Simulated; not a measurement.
Results of a calculation; reference values are marked as such.
Species: Ac LXI. Configuration: [Ar] 3d10 4s1. Level of theory: non-relativistic Kohn-Sham, r2SCAN, spin-polarised, spherical densities, point nucleus; open shells are filled with parallel spins first (spin-orbit coupling, left out, can overturn this in heavy ions); meta-GGA in the generalised Kohn-Sham scheme; relativity is left out, which matters for an element this heavy (a radial shooting solver on a logarithmic mesh with Libxc functionals).

Normalised radial functions P(r) = r R(r), r in bohr:

r	3s down	3p down	4s down
0.001463	0.3538	0.0147	0.2130
0.00186	0.4335	0.0233	0.2609
0.002365	0.5255	0.0368	0.3163
0.002982	0.6247	0.0569	0.3760
0.003791	0.7338	0.0887	0.4415
0.004819	0.8411	0.1368	0.5058
0.006127	0.9323	0.2084	0.5602
0.007788	0.9853	0.3122	0.5911
0.009822	0.9716	0.4524	0.5813
0.01249	0.8539	0.6463	0.5078
0.01587	0.5945	0.8911	0.3478
0.02018	0.1714	1.1719	0.0884
0.02545	-0.3765	1.4375	-0.2448
0.03235	-0.9999	1.6253	-0.6173
0.04113	-1.5015	1.6020	-0.9002
0.05228	-1.6276	1.2290	-0.9282
0.06646	-1.1490	0.4256	-0.5596
0.08382	-0.0804	-0.6853	0.1609
0.1066	1.3439	-1.8783	0.9928
0.1355	2.4780	-2.6540	1.3638
0.1722	2.7583	-2.6609	0.8019
0.2172	2.1690	-1.9943	-0.5081
0.2761	1.1832	-1.0669	-1.7956
0.3509	0.4263	-0.3853	-2.1001
0.4461	0.0932	-0.0860	-1.4105
0.5672	0.0110	-0.0105	-0.5552
0.7153	0.0007	-0.0007	-0.1268
0.9093	0.0000	0.0000	-0.0135

3s down: eigenvalue -7329.5 eV, 2 radial nodes at r = 0.0218, 0.0850 bohr, <r> = 0.173 bohr, 90 % of the charge inside 0.251 bohr. 3p down: eigenvalue -7080.8 eV, 1 radial node at r = 0.0731 bohr, <r> = 0.164 bohr, 90 % of the charge inside 0.243 bohr. 4s down (empty): eigenvalue -3744.9 eV, 3 radial nodes at r = 0.0216, 0.0801, 0.200 bohr, <r> = 0.330 bohr, 90 % of the charge inside 0.464 bohr.

The run behind this took 0.15 s (wall time) on one thread (processor not recorded).
